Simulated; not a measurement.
Reactions of C$_{3}$H$_{5}$NSe, SMILES `[SeH]C1CC=N1`.

Gas-phase electronic energies from the program, PBE0-D4/def2-TZVP geometries. CCSD(T)/CBS adds triple-zeta CCSD(T) − MP2 to the extrapolated MP2 energy (def2 sets, frozen cores). This one scheme is used for every species. For Se outer-core shells are correlated without core-valence functions, which leaves a few kJ/mol of doubt a bond. Scalar relativity is left out up to krypton. One conformer a species, not always the lowest. Close contacts that the SMILES don't draw, and that count in the energies: Se···Al 2.74 Å in `[OH][Al]([F])[CH2][SeH]`.

(1) Order these by ΔE at CCSD(T)/CBS, lowest first. (Best estimate.)
A. `[SeH]C1CC=N1` + `[CH3][Al]([OH])[F]` → `[OH][Al]([F])[CH2][SeH]` + `C1=NCC1`
B. `[SeH]C1CC=N1` + H₂Se → `[SeH][SeH]` + `C1=NCC1`
C. `[SeH]C1CC=N1` + `OCO` → `OC(O)[SeH]` + `C1=NCC1`
D. `[SeH]C1CC=N1` + PH₃ → `P[SeH]` + `C1=NCC1`
E. `[SeH]C1CC=N1` + `B1C[SiH2]1` → `[SeH][SiH]1BC1` + `C1=NCC1`

Largest T1 diagnostic: 0.014, for `B1C[SiH2]1`.

Answers

(1) E (-26.4 kcal/mol), D (-12.4 kcal/mol), B (-8.3 kcal/mol), A (+1.7 kcal/mol), C (+4.3 kcal/mol).

Wall-clock times of runs on species here (3 to 10 atoms): PBE0-D4/def2-TZVP relaxation (12 runs), 2.5 to 50 s each; PBE0-D4/def2-TZVP vibrational analysis (11 runs), 4.5 s to 2.7 min each. They ran on 2 to 4 threads of various AMD EPYC, Arm Neoverse and Intel Xeon processors (where recorded). Some hosts were shared, so the times are rough. The program was a development build.
